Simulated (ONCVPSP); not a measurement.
Pa, ONCV: configuration errors across variants

- Element: Pa (Z = 91)
- Generator: ONCVPSP 4.0.1
- Type: optimised norm-conserving Vanderbilt (ONCV)
- Functional: PBEsol
- Relativity: fully relativistic
- Frozen core: [Xe] 4f14 5d10
- Valence charge: 13
- Reference configuration: 5f1 6s2 6p6 6d2 7s2
- Partial waves: 6s+7s: rc 2.55 bohr, ncon 4, nbas 8, qcut 4.8 1/bohr, 2 projectors; 6p: rc 2.85 bohr, ncon 3, nbas 6, qcut 5.8 1/bohr, 3 projectors, debl 1.5 Ha; 6d: rc 3.65 bohr, ncon 5, nbas 9, qcut 4.1 1/bohr, 2 projectors, debl 0.4 Ha; 5f: rc 1.85 bohr, ncon 4, nbas 9, qcut 10.5 1/bohr, 2 projectors, debl 1 Ha
- Local potential: polynomial inside 1.20 bohr (lpopt 5, dvloc0 0 Ha)
- Core correction: none

Open shells are filled in proportion to 2j + 1.

All-electron excitation energies from the reference (eV): (1) 5f2 6s2 6p6 6d1 7s2 -0.841; (2) 5f2 6s2 6p6 6d1 7s1 5.796; (3) 5f2 6s2 6p6 6d1 7s0 17.609; (4) 5f2 6s2 6p6 6d0 7s2 4.576.

1 further variants failed, have other tests or another functional or relativity, and are left out.

A true bound ghost makes a file unfit for plane-wave use even where its test errors are small: the radial tests pick states by their node count and pass the ghost by.

Errors AE − PS in meV (a dash: test not solved or not reliable):

| change | (1) | (2) | (3) | (4) | bound ghosts | GHOST(+) flags above zero |
| --- | --- | --- | --- | --- | --- | --- |
| base | +24 | +41 | +61 | -18 | s | p3/2, d5/2, p1/2, d3/2 |
| d: qcut 3.4 | +12 | +30 | +52 | -35 | s | p3/2, d5/2, p1/2, d3/2 |
| s: qcut 5.4; p: qcut 6.5; d: qcut 4.6; f: qcut 11.8 | +7.5 | +22 | +39 | -34 | s | p3/2, d5/2, p1/2, d3/2 |
| p: nproj 1 | -1.7 | +16 | +37 | -52 | s, p3/2, p1/2 | d5/2, d3/2 |
| local potential polynomial inside 1.25 bohr (lpopt 5, dvloc0 1 Ha) | +22 | +39 | +59 | -21 | s | p3/2, d5/2, p1/2, d3/2 |
| s: rc 2.72 | +25 | +44 | +66 | -18 | s | p3/2, d5/2, p1/2, d3/2 |
| p: rc 1.9 | +1.2 | +20 | +47 | -36 | s | p3/2, d5/2, p1/2, d3/2 |
| core correction polynomial model core, fcfact 0.25 | -19 | -1.8 | +18 | -75 | s | p3/2, d5/2, p1/2, d3/2 |
| s: qcut 3.4 | +30 | +53 | +82 | -19 | s | p3/2, d5/2, p1/2, d3/2 |

Q: Give the same row for: local potential polynomial inside 1.20 bohr (lpopt 5, dvloc0 7 Ha).

A: +6.1, +23, +44, -42; bound ghosts: s; GHOST(+) flags above zero: p3/2, p1/2.

Time and hardware: 10 timed runs behind this took 8.7 to 11 s of wall time each (median 10 s), on one thread (processor not recorded).
